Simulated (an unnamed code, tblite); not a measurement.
Species of one formula, C12H10IMoO2P (singlet), each relaxed with PBE-D4/def2-SVP in the unnamed code.

In the def2 sets I, Mo take a core potential; there is no spin–orbit coupling. The xTB rows come from tblite. Correlated methods freeze 23 core orbitals; core or outer-core shells of I, Mo are correlated, in sets that lack core-valence functions. Single mean-field runs in def2-TZVP are fitted with def2-universal-jkfit.

Run but left out: HF/STO-3G (A: restricted singlet, unstable in another Hartree–Fock run and untested here); HF/def2-TZVP, MP2/def2-TZVP (A: restricted singlet, unstable towards broken spin symmetry).

A: The restricted singlet is unstable towards broken spin symmetry in Hartree–Fock (as tested in another run); at LDA (SPW92)/def2-TZVP, PBE-D4/def2-SVP, r2SCAN-D4/def2-TZVP, PBE0-D4/def2-SVP and others this wasn't settled. B: The restricted singlet is unstable towards broken spin symmetry in Hartree–Fock (as tested in another run); at LDA (SPW92)/def2-TZVP, PBE-D4/def2-SVP, r2SCAN-D4/def2-TZVP, PBE0-D4/def2-SVP and others this wasn't settled.

Other spin states weren't relaxed.

A: trans-MoCpI(CO)2(phosphinine) (C₁₂H₁₀IMoO₂P)

B: cis-MoCpI(phosphinine)(CO)2 (C₁₂H₁₀IMoO₂P)

Q: Estimate which lies lowest at each level, and how far above it the others are (kJ/mol).

A: 
| level | A | B |
| --- | --- | --- |
| GFN1-xTB | 3.1 | 0.0 |
| GFN2-xTB | 4.6 | 0.0 |
| LDA (SPW92)/def2-TZVP | 8.5 | 0.0 |
| PBE-D4/def2-SVP | 8.2 | 0.0 |
| PBE-D4/def2-TZVP | 6.7 | 0.0 |
| r2SCAN-D4/def2-TZVP | 6.0 | 0.0 |
| PBE0-D4/def2-SVP | 8.9 | 0.0 |
| PBE0-D4/def2-TZVP | 7.5 | 0.0 |
| RPA@PBE/def2-TZVP | 7.1 | 0.0 |
Point groups (tolerance 0.1 Å): A not assigned, B not assigned. A and B have the same bonds, so they are conformers or stereoisomers.

Cost: timed runs behind this (inputs of 27 atoms), on AMD EPYC 7R13. Among them: PBE0-D4/def2-SVP single point in the unnamed code (2 runs), 5.5 to 7.5 s each on one NVIDIA H100 GPU, with 2 threads. The times give a sense of scale. The hosts and some GPUs were shared, so the times are rough. The unnamed code was a development build.
